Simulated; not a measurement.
The structure below was handed to an optimiser as a first guess. Hexamethyldisiloxane, multiplicity 5.

```xyz
27

C     -2.1222     1.3422    -1.8098
Si    -1.4936     0.0977    -0.5367
C     -2.4180     0.3067     1.1302
C     -1.6518    -1.6826    -1.1204
O      0.1090     0.4010    -0.3465
Si     1.5298     0.1447     0.3792
C      2.7719     1.4037    -0.2554
C      2.0822    -1.6728    -0.1604
C      1.3247     0.2031     2.2692
H     -3.2006     1.2086    -1.9953
H     -1.6033     1.2858    -2.7715
H     -1.9895     2.3592    -1.4580
H     -3.4445     0.1868     1.0601
H     -1.9497    -0.4251     1.9146
H     -2.2088     1.3165     1.5266
H     -2.7015    -1.9286    -1.3596
H     -1.2866    -2.3821    -0.4230
H     -1.1104    -1.8236    -2.0458
H      2.4336     2.4042    -0.0010
H      3.7256     1.2533     0.1557
H      2.8518     1.3448    -1.3676
H      3.0295    -1.8733     0.2473
H      2.1579    -1.7182    -1.2350
H      1.3311    -2.3800     0.1919
H      2.2736     0.0119     2.7957
H      0.9399     1.1718     2.5707
H      0.6200    -0.5562     2.6447
```
Charge 0, spin multiplicity 5.

The numbers are results of PBE0/def2-SVP, unrestricted, not measurements.

The geometry relaxation did not converge after 150 steps: max|allowed force component| = 1.09e-2 eV/Å (threshold 4.0e-3). Hexamethyldisiloxane is a closed-shell singlet in its ground state. As a quintet it did not hold together: two Si–C bonds on the same silicon broke, and the two methyl radicals drifted away from the remaining fragment. The intact molecule calls for multiplicity 1.

It made 150 energy evaluations.
